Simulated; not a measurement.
Reaction (ligand exchange at a Ge–N bond): `[CH3][GeH]([NH2])[F]` + HBr → `[CH3][GeH]([F])[Br]` + NH₃

Calculated with an electronic-structure code (gas phase, PBE0-D4/def2-TZVP geometries, no zero-point term in ΔE). CCSD(T)/CBS adds triple-zeta CCSD(T) − MP2 to the extrapolated MP2 energy (def2 sets, frozen cores). This one scheme is used for every species. DFT in def2-TZVPP. For Br, Ge outer-core shells are correlated without core-valence functions, which leaves a few kJ/mol of doubt a bond. Scalar relativity is left out up to krypton. One conformer a species, not always the lowest.

`[CH3][GeH]([NH2])[F]`:

```xyz
10

C     1.023    0.159    1.059
Ge   -0.536    0.404   -0.055
N    -0.373   -0.557   -1.589
F    -1.889   -0.178    0.902
H     0.897    0.695    2.000
H     1.156   -0.901    1.278
H     1.914    0.531    0.551
H    -0.912    1.845   -0.423
H    -1.131   -0.462   -2.249
H    -0.149   -1.535   -1.475
```

HBr:

Z-matrix (Å, degrees):
```
Br
H 1 1.420
```

`[CH3][GeH]([F])[Br]`:

Cartesian coordinates in Å:
```
C 0.931 -0.144 0.542
Ge -0.800 0.125 -0.264
F -0.942 1.814 -0.641
Br -0.922 -0.983 -2.273
H 1.080 -1.202 0.759
H 1.702 0.194 -0.150
H 0.995 0.430 1.467
H -2.043 -0.234 0.559
```

NH₃:

Cartesian coordinates in Å:
```
N -0.115 0.094 -0.240
H -0.817 -0.093 0.465
H 0.401 -0.766 -0.381
H 0.531 0.766 0.156
```

Task: Is it downhill or uphill in electronic energy at CCSD(T)/CBS, and by how much? (Estimate.)

Result: The calculation gave: Downhill: ΔE = -66.1 kJ/mol.

Task: What do these levels give: LDA (SPW92), PBE-D4, BLYP-D4, r2SCANh-D4, CAM-B3LYP-D4, BLYP, PBE0, RPA@PBE/def2-TZVPP, MP2/def2-TZVPP, SCS-MP2/def2-TZVPP, HF/CBS(def2), MP2/CBS(def2)? (Estimate.)

Result: The calculation gave: LDA (SPW92) -61.8, PBE-D4 -71.1, BLYP-D4 -68.6, r2SCANh-D4 -71.5, CAM-B3LYP-D4 -63.7, BLYP -68.3, PBE0 -71.5, RPA@PBE/def2-TZVPP -59.4, MP2/def2-TZVPP -65.9, SCS-MP2/def2-TZVPP -64.2, HF/CBS(def2) -71.3, MP2/CBS(def2) -69.2 kJ/mol.

Largest T1 diagnostic among the species: 0.011.

Leaving LDA and LC-ωPBE aside and taking each functional with its dispersion term where it has one, the values, not all of them listed here, spread over 8.7 kJ/mol, from HSE06-D4 to CAM-B3LYP-D4. LDA lies +8.8 kJ/mol from PBE without D4. In def2-TZVPP, CCSD(T) changes the Hartree–Fock value by +8.7 kJ/mol (the triples alone add +0.1 kJ/mol) and MP2 changes it by +5.5 kJ/mol.

Wall times of runs on species here (2 to 10 atoms): LC-wPBE/def2-TZVPP single point (3 runs), 0.55 to 2.3 s each; PBE-D4/def2-TZVPP single point (4 runs), 0.55 to 2.2 s each; CAM-B3LYP-D4/def2-TZVPP single point (4 runs), 0.53 to 3.1 s each; B3LYP-D4/def2-TZVPP single point (4 runs), 0.55 to 4 s each; PBE0-D4/def2-TZVP relaxation (4 runs), 2.4 to 22 s each; CCSD(T)/def2-TZVPP single point (4 runs), 0.89 s to 2.6 min each. They ran on 2 to 4 threads of various AMD EPYC and Arm Neoverse processors. The hosts were shared with other jobs. The program was a development build.
